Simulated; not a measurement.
Results of a calculation; reference values are marked as such.
Correlation energies from several functionals, in hartree. Species: Cm36+ [Kr] 4d10 4f14; Cr [Ar] 3d5 4s1. Level of theory: non-relativistic Kohn-Sham, exchange-only B88, spin-polarised, spherical densities, point nucleus (a radial shooting solver on a logarithmic mesh with Libxc functionals). Every spin shell is full or empty, so the densities are truly spherical. Functionals are evaluated on that one density, not self-consistently.

| functional | Cm36+ | Cr |
|---|---|---|
| PW92 | -7.4562 | -1.9348 |
| Wigner | -3.3353 | -1.1070 |
| Chachiyo | -7.4055 | -1.8982 |
| PBE | -4.1109 | -0.98104 |
| LYP | -3.4994 | -1.0062 |
| P86 | -4.8093 | -1.1147 |
| AM05 | -7.0502 | -1.7730 |
| OP (B88) | -3.5117 | -0.96553 |
| TPSS | -4.1121 | -0.98099 |
| revTPSS | -4.1316 | -0.99982 |
| r2SCAN | -4.0935 | -0.99925 |

Of two timed runs behind this, the shorter needed 0.25 s of wall time and the longer 0.29 s, on one thread (processor not recorded).
